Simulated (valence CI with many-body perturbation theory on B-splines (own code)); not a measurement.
The numbers below are computed, except where a source is named.
# Ac⁶⁶⁺ in three bases

Method: valence CI with perturbative core correlation (CI+MBPT): five valence electrons over a frozen Dirac-Fock core [Ar], a basis of 7 s, 7 p, 8 d, 6 f, 4 g, 1 h functions for each j, with the one-electron correlation potential Σ1, the two-electron term Σ2, the three-electron term Σ3, Breit, model QED; selected CI, second order for the rest, scaled by the run's own slope (own B-spline code, finite nucleus).

The last digits are not significant, and no measured levels were compared; by estimate large intervals hold to a few tenths of a per cent, small ones and those within an open d or f shell to about a per cent. Among the levels kept, up to 280 cm⁻¹ of a level comes from second order outside the variational space, and about a tenth of that is noise between levels of different J, which matters for small intervals. The list stops below the first excitations out of the core. Only levels of the ground parity were solved; by the run's estimate the other parity begins above the list, which can be wrong where configurations are misplaced.

The reference run has the lowest level (3d3/2^4 3d5/2) J=5/2 and an ionisation energy of 7597.60 eV. Its largest variational space holds 19997 state functions.

Levels are named by their leading jj configuration (3d3/2^4 stands for four electrons in 3d with j = 3/2), which in mixed levels can hold well under half, so a name can repeat and another be missing. Letters in brackets count levels of one name in rising energy.

Changed runs:
A. basis 6 s, 6 p, 5 d, 5 f, 1 g
B. basis 5 s, 5 p, 4 d, 4 f

Excitation energies of the reference run in cm⁻¹, and shifts in cm⁻¹:

```
                      Level  Reference      A      B
(3d3/2^3 3d5/2^2) J=5/2 [a]    1247440   -275   -617
(3d3/2^3 3d5/2^2) J=7/2 [a]    1356510    -87   +147
   (3d3/2^3 3d5/2^2) J=11/2    1360820    +18   +210
(3d3/2^3 3d5/2^2) J=3/2 [a]    1383140   -124    +61
    (3d3/2^3 3d5/2^2) J=9/2    1427680   +0.8   +621
(3d3/2^3 3d5/2^2) J=5/2 [b]    1473910    +29   +940
(3d3/2^3 3d5/2^2) J=7/2 [b]    1514840    +66   +999
    (3d3/2^3 3d5/2^2) J=1/2    1530600    -17   +987
(3d3/2^3 3d5/2^2) J=3/2 [b]    1717710   +170  +1542
     Ionisation energy (eV)    7597.60  -0.10  -0.21
```

Timing: 3 timed runs behind this needed 14 to 30 s of wall time each, on one thread of Intel Xeon 6975P-C (Granite Rapids). The hosts were shared, so the times are rough.
